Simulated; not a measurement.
Consider the substitution at a C–Si bond: `C=C[SiH2]N[SiH2]O` + `S[Si](Cl)(Cl)Cl` → `C=CS[Si](Cl)(Cl)Cl` + `O[SiH2]N[SiH3]`.

Calculated with an electronic-structure code (gas phase, PBE0-D4/def2-TZVP geometries, no zero-point term in ΔE). CCSD(T)/CBS is the MP2 limit (def2-TZVPP, def2-QZVPP) plus CCSD(T) − MP2 in def2-TZVPP, frozen cores. Functionals use def2-TZVPP. Each species was taken in one conformer, which may not be the lowest.

Task: Is it downhill or uphill in electronic energy at CCSD(T)/CBS, and by how much? (An estimate is asked.)

Result: The calculation gave: Uphill: ΔE = +47.9 kJ/mol.

Task: What do these levels give: PBE-D4, B2PLYP, r2SCAN, SCS-MP2/def2-TZVPP, HF/CBS(def2), CCSD/CBS(def2)? (Best estimate.)

Result: The calculation gave: PBE-D4 37.9, B2PLYP 45.6, r2SCAN 44.2, SCS-MP2/def2-TZVPP 45.7, HF/CBS(def2) 56.6, CCSD/CBS(def2) 51.0 kJ/mol.

Largest T1 diagnostic among the species: 0.011.

In def2-TZVPP, CCSD(T) changes the Hartree–Fock value by −8.4 kJ/mol (the triples alone add −3.1 kJ/mol) and MP2 changes it by −11.6 kJ/mol. From PBE to PBE0 (25 % exact exchange), in def2-TZVPP and without D4, ΔE moves by +5.7 kJ/mol.

Wall-clock times of runs on species here (6 to 15 atoms): PBE0-D4/def2-TZVPP single point (4 runs), 2.2 to 6 s each on 2 to 4 threads, plus one NVIDIA H100 GPU for 2 of the runs; PBE0-D4/def2-TZVP vibrational analysis, 98 s on 4 threads. They ran on various AMD EPYC and Arm Neoverse processors. The hosts and some GPUs were shared, and the program was a development build.
